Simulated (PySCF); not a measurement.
## From computed data to an observable: chemical shift, span and skew from a shielding tensor

Al(Me)2(F) (C₂H₆AlF), SMILES [Al]([F])([CH3])[CH3]. Atoms are numbered in the order given.

```xyz
10

Al     0.0000     0.0000    -0.0408
C      1.7394     0.0043     0.8294
H      1.6928     0.3674     1.8684
H      2.1483    -1.0208     0.8631
H      2.4714     0.6174     0.2797
C     -1.7394    -0.0043     0.8294
H     -2.1483     1.0208     0.8631
H     -2.4714    -0.6174     0.2797
H     -1.6928    -0.3674     1.8684
F      0.0000     0.0000    -1.7161
```
Charge 0, spin multiplicity 1.

Coordinates come from a PBE0-D3(BJ)/def2-SVP optimisation. The isomer is the one that the SMILES or the coordinates give; other isomers of the formula were not compared.

GIAO shieldings from B3LYP/pcSseg-1 in PySCF, non-relativistic, no solvent. The symmetric part of the tensor of F10 has the principal values 174.0, 348.1, 367.6 ppm. The same nucleus in CFCl3 has σ = 161.7 ppm at this level (PySCF, at its B3LYP-D3(BJ)/def2-TZVP geometry).

### Question
Work out the isotropic shielding, the ¹⁹F shift against CFCl3, the span and the skew.

### Answer

σ(iso) = (σ11 + σ22 + σ33)/3 = 296.6 ppm. δ = σ(ref) − σ(iso) = 161.7 − (296.6) = -134.9 ppm.
Span Ω = σ33 − σ11 = 193.6 ppm. Skew κ = 3(σ(iso) − σ22)/Ω = -0.80. Fast tumbling averages the tensor to δ; without motion the shielding alone would spread this spin-1/2 line over Ω. These values are for the isolated monomer with a terminal fluorine. Dimethylaluminium fluoride associates through Al–F–Al bridges in the condensed phase, so its measured shift and tensor there belong to a different fluorine environment.
